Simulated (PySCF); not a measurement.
Ground-state electric properties of a mixed set of molecules.

All values: PBE0/pcSseg-1 (PySCF) at PBE0-D3(BJ)/def2-SVP geometries, gas phase, one conformer each.

Question: Rank by the highest IAO charge on any atom, highest value first.
A. `C[S@@+]([AlH3-])CC(F)F`
B. `C#C[C@@H](C)[C@@]1(F)C=COC1`
C. `C#C/C(=C/CF)OC(=C)C`
D. `C[N+](C)([AlH2-][CH](F)F)C`

Answer: D (+0.573 e), A (+0.457 e), B (+0.293 e), C (+0.213 e).

Question: Rank by LUMO energy, highest first.
A. `C#C/C(=C/CF)OC(=C)C`
B. `C[N+]([AlH2-][CH](F)F)(C)C`
C. `C[S@@+]([AlH3-])CC(F)F`
D. `C#C[C@@H](C)[C@@]1(F)C=COC1`

Answer: B (0.45 eV), D (0.20 eV), C (-0.25 eV), A (-1.10 eV).

Question: Rank by the lowest IAO charge on any atom, lowest value first.
A. `C[N+](C)(C)[AlH2-][CH](F)F`
B. `C#C/C(=C/CF)OC(=C)C`
C. `C[C@@H]([C@@]1(F)C=COC1)C#C`
D. `C[S@@+]([AlH3-])CC(F)F`

Answer: D (-0.498 e), B (-0.423 e), C (-0.404 e), A (-0.321 e).

All values together:

| SMILES | formula | μ (D) | HOMO (eV) | LUMO (eV) | lowest IAO charge (e) | highest IAO charge (e) | lowest Hirshfeld charge (e) | highest Hirshfeld charge (e) |
| --- | --- | --- | --- | --- | --- | --- | --- | --- |
| C[N+](C)(C)[AlH2-][CH](F)F | C4H12AlF2N | 4.52 | -7.05 | 0.45 | -0.321 (F) | +0.573 (Al) | -0.194 (H) | +0.321 (Al) |
| C#C[C@@H](C)[C@@]1(F)C=COC1 | C8H9FO | 1.24 | -6.79 | 0.20 | -0.404 (C) | +0.293 (C) | -0.117 (C) | +0.098 (C) |
| C[S@@+]([AlH3-])CC(F)F | C3H9AlF2S | 3.89 | -7.92 | -0.25 | -0.498 (C) | +0.457 (C) | -0.193 (H) | +0.268 (Al) |
| C#C/C(=C/CF)OC(=C)C | C8H9FO | 2.04 | -6.92 | -1.10 | -0.423 (C) | +0.213 (C) | -0.148 (C) | +0.101 (H) |

Conformers: `[CH3:1][N+:2]([CH3:3])([CH3:4])[AlH2-:5][CH:6]([F:7])[F:8]` with N2–Al5–C6–F7 -61°; `[CH:1]#[C:2][C@@H:3]([CH3:4])[C@@:5]1([F:6])[CH:7]=[CH:8][O:9][CH2:10]1` with C2–C3–C5–F6 176°; `[CH3:1][S@@+:2]([AlH3-:3])[CH2:4][CH:5]([F:6])[F:7]` with C1–S2–C4–C5 179°, S2–C4–C5–F6 -179°; `[CH:1]#[C:2]/[C:3](=[CH:4]/[CH2:5][F:6])[O:7][C:8](=[CH2:9])[CH3:10]` with C3–C4–C5–F6 138°, C2–C3–O7–C8 61°, C3–O7–C8–C9 19°.

Time and hardware: 4 timed runs behind this (PBE0/pcSseg-1 NMR shielding; inputs of 16 to 20 atoms) needed 44 to 86 s of wall time each, on one thread of Arm Neoverse N1 or Arm Neoverse V1. The hosts were shared, so the times are rough.
